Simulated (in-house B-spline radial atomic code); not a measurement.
**Ionising Lr⁷⁺ with different functionals**

Computed with a B-spline radial code for spherical atoms: scalar-relativistic (spin-free X2C) Hamiltonian, Fermi nucleus of rms radius 5.94651 fm, spin-polarised at highest spin, spherical fractional occupations for the functionals, and exact exchange of hybrids averaged over the configuration. The ionisation energy is the difference of two self-consistent energies, [Rn] 5f10 → [Rn] 5f9, without Breit or QED terms; ε is the level of the shell that loses the electron (its least bound occupied spin orbital). There is no spin-orbit coupling in this Hamiltonian.

```tsv
method	rung	ΔSCF (eV)	-ε(5f) (eV)
PBE0	global hybrid	?	?
B3LYP	global hybrid	123.25	115.29
TPSSh	global hybrid	123.27	114.00
BHandHLYP	global hybrid	122.54	118.59
r2SCAN0	global hybrid	122.96	115.75
B97-1	global hybrid	?	?
HSE06	range-separated hybrid	123.17	115.47
wB97X	range-separated hybrid	123.13	118.29
CAM-B3LYP	range-separated hybrid	123.15	117.25
LC-wPBE	range-separated hybrid	123.41	118.40
```

What does PBE0 give?

ΔSCF 123.24 eV, and -ε(5f) = 115.95 eV.

What does B97-1 give?

ΔSCF 123.33 eV, and -ε(5f) = 115.49 eV.

Among the functionals, which spreads more, the ΔSCF values or the orbital energies?

The orbital energies: ΔSCF values span about 0.88 eV and the orbital energies 4.59 eV; here energy differences depend much less on the functional than eigenvalues do.

How do they compare with the NIST value?

NIST lists 121 eV ± 2.1 (tabulated theory, ground level to ground level). Errors run from +1.54 to +2.41 eV; all lie within about twice that uncertainty, so the table can't rank the methods.

Cost: 10 timed runs behind this took 0.86 to 4.9 s of wall time each (median 1.1 s), on one thread (processor not recorded).
